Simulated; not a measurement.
Values are calculated unless marked as measured or tabulated.
Ionisation ladder of uranium, from U I to U XXII. Each ion is in the ground configuration listed by NIST, and IE = E(next ion) - E(this ion). Code: a radial shooting solver on a logarithmic mesh with Libxc functionals. Model: Dirac Kohn-Sham, PBE, spin-unpolarised, spherical densities, finite nucleus; open shells fill j = l - 1/2 first; Fermi nuclear charge, rms radius 5.8571 fm.

species	configuration	E (hartree)	IE, Delta-SCF (eV)	-e(HOMO) (eV)	HOMO	<r> HOMO (bohr)	IE, NIST (eV)	kind	error (eV)
U I	[Rn] 5f3 6d1 7s2	-28064.9192	5.667	2.524	6d3/2	3.19	6.194	exp.	-0.527
U II	[Rn] 5f3 7s2	-28064.7110	11.921	9.883	7s1/2	3.70	11.6	exp.	+0.321
U III	[Rn] 5f4	-28064.2729	19.476	13.444	5f5/2	1.53	19.8	exp.	-0.324
U IV	[Rn] 5f3	-28063.5571	32.784	25.846	5f5/2	1.40	37	exp.	-3.916
U V	[Rn] 5f2	-28062.3524	47.601	39.970	5f5/2	1.32	46	theory	+1.601
U VI	[Rn] 5f1	-28060.6030	63.650	55.436	5f5/2	1.25	62	semi-emp.	+1.650
U VII	[Rn]	-28058.2640	89.498	82.931	6p3/2	1.68	89	theory	+0.498
U VIII	[Hg] 6p5	-28054.9750	102.86	96.123	6p3/2	1.64	101	theory	+1.9
U IX	[Hg] 6p4	-28051.1951	116.53	109.64	6p3/2	1.61	116	theory	+0.5
U X	[Hg] 6p3	-28046.9127	130.49	123.46	6p3/2	1.59	129	theory	+1.6
U XI	[Hg] 6p2	-28042.1174	159.29	151.47	6p1/2	1.43	158	theory	+1.3
U XII	[Hg] 6p1	-28036.2638	175.11	167.15	6p1/2	1.41	173	theory	+2.1
U XIII	[Hg]	-28029.8286	213.95	205.35	6s1/2	1.30	210	theory	+3.9
U XIV	[Xe] 4f14 5d10 6s1	-28021.9661	231.32	222.59	6s1/2	1.29	227	theory	+4.3
U XV	[Xe] 4f14 5d10	-28013.4652	323.83	310.90	5d5/2	0.852	323	theory	+0.8
U XVI	[Xe] 4f14 5d9	-28001.5648	349.98	336.83	5d5/2	0.841	348	theory	+2.0
U XVII	[Xe] 4f14 5d8	-27988.7033	376.58	363.21	5d5/2	0.832	375	theory	+1.6
U XVIII	[Xe] 4f14 5d7	-27974.8641	403.63	390.03	5d5/2	0.822	402	theory	+1.6
U XIX	[Xe] 4f14 5d6	-27960.0311	431.09	417.29	5d5/2	0.813	431	theory	+0.1
U XX	[Xe] 4f14 5d5	-27944.1887	458.97	444.96	5d5/2	0.804	458	theory	+1.0
U XXI	[Xe] 4f14 5d4	-27927.3218	498.17	483.67	5d3/2	0.778	497	theory	+1.2
U XXII	[Xe] 4f14 5d3	-27909.0143	527.43	512.74	5d3/2	0.770	525	theory	+2.4

Reference values: NIST Atomic Spectra Database (exp. = measured, semi-emp. = semi-empirical, theory = theoretical value adopted there). Errors are taken from the NIST values before rounding. The ionisation energy per charge of the ion left behind rises most, in proportion, at U XV ([Xe] 4f14 5d10), from 16.523 to 21.588 eV. Against the entries that are not theoretical the mean signed error is -3.1 % and the largest -10.7 %. Spin polarisation and multiplet splitting are left out, so open shells lie too high by an amount that depends on their filling.

Beside tabulated values, note that spin-unpolarised runs miss the spin-polarisation part of the exchange energy of open shells.

Cost: 23 timed runs behind this took 0.16 to 0.25 s of wall time each (median 0.19 s), on one thread (processor not recorded).
